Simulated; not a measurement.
An input meant for the cluster Li3N⁺ (charge 1, doublet; atoms displaced at random, 0.15 Å in each coordinate).

```yaml
crystal:
  periodic: [false, false, false]
  atoms:
    - {symbol: Li, position_ang: [0.644905, 0.719323, 1.859512]}
    - {symbol: Li, position_ang: [-1.361738, 0.794792, -0.919402]}
    - {symbol: Li, position_ang: [0.649595, -1.531884, -0.970585]}
    - {symbol: N, position_ang: [-0.212862, -0.126824, -0.158744]}
basis:
  gaussian: {orbitals: def2-TZVP}
total_charge: 1
magnetization: {spin_polarized: true, initial_magnetization: 1}
hamiltonian: {xc: {name: PBE0}, dispersion: d3bjatm}
multiplicity: 3
output: {forces: true}
```

```sh
$ dft run in.yaml --threads 4 --pin off --events-out ev --progress --plain --max-ram 3916MiB
```

Output, abridged:

```
Error: YAML parse error: error: line 13 column 1: unknown field `multiplicity`, expected one of crystal, accuracy, basis, kpoints, hamiltonian, magnetization, projection, total_charge, correlation, batch, efield, external_charges, scf, relax, neb, saddle, md, ramp, phonons, dielectric, real_time, elastic, magnetic_configurations, gw, evaluate, workflow, output, checkpoint, execution
11 | magnetization: {spin_polarized: true, initial_magnetization: 1}
12 | hamiltonian: {xc: {name: PBE0}, dispersion: d3bjatm}
13 | multiplicity: 3
14 | output: {forces: true}
```

**Question.** What is wrong with this run?

**Answer.** The input holds a key that doesn't belong there (the spin goes under magnetization). The input was rejected before any iteration.

Cost: the run behind this (4 atoms in its input) lasted 0.05 s of wall time on 4 threads of Arm Neoverse V2. The host was shared, so the time is rough. The program was a development build.
